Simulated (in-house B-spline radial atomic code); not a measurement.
Radial electron density of Am, [Rn] 5f7 7s2. Level of theory: Dirac-Kohn-Sham HSE06, spherical fractional occupations, exact exchange averaged over the configuration, Fermi nucleus of rms radius 5.9048 fm; calculated with a B-spline radial code for spherical atoms.

Columns: r (bohr), 4πr²n(r) (electrons per bohr), bar.

```
0.000267    4.377 #
0.000338      6.2 #
0.000428    8.703 ##
0.000543    12.14 ###
0.000688    16.75 ####
0.000872    22.89 #####
 0.00111    31.12 #######
  0.0014    41.27 ##########
 0.00177    54.04 #############
 0.00225     69.8 #################
 0.00285    87.64 #####################
 0.00361    106.7 #########################
 0.00458    125.3 ##############################
  0.0058    140.4 #################################
 0.00735      149 ###################################
 0.00932    149.1 ###################################
  0.0118    141.9 ##################################
   0.015      133 ################################
   0.019    132.1 ###############################
   0.024    145.6 ###################################
  0.0305    169.6 ########################################
  0.0386      185 ############################################
  0.0489    176.6 ##########################################
   0.062      155 #####################################
  0.0786    153.4 ####################################
  0.0996    175.6 ##########################################
   0.126    175.6 ##########################################
    0.16    135.3 ################################
   0.203    113.9 ###########################
   0.257    130.5 ###############################
   0.325    120.1 #############################
   0.412    73.61 ##################
   0.523    46.86 ###########
   0.662    42.14 ##########
   0.839    32.34 ########
    1.06    20.78 #####
    1.35    13.66 ###
    1.71    8.478 ##
    2.16    4.246 #
    2.74    1.869 
    3.48   0.9729 
    4.41     0.57 
    5.58   0.2604 
    7.08  0.07678 
    8.97  0.01323 
    11.4 0.001125 
    14.4 4.549e-05
```

On this grid the curve has 4 maxima, near 0.00932, 0.0386, 0.0996, 0.257 bohr.

The 5f5/2 radial function P(r) = rR(r), positive near the nucleus, with its small component Q(r) (sign convention: Q ≈ (P' + κP/r)/2c):

```csv
r (bohr),P,Q
0.019,0.001611,0.001764
0.0305,0.007631,0.005285
0.0489,0.03201,0.01349
0.0786,0.1115,0.02718
0.126,0.2866,0.03766
0.203,0.4633,0.02736
0.325,0.2814,-0.001655
0.523,-0.3942,-0.01924
0.839,-0.9103,-0.01357
1.35,-0.7827,-0.00436
2.16,-0.4034,-0.0007957
3.48,-0.141,-6.473e-05
5.58,-0.0335,1.448e-05
8.97,-0.003967,4.106e-06
```

The run behind this took 23 s of wall time on one thread (processor not recorded).
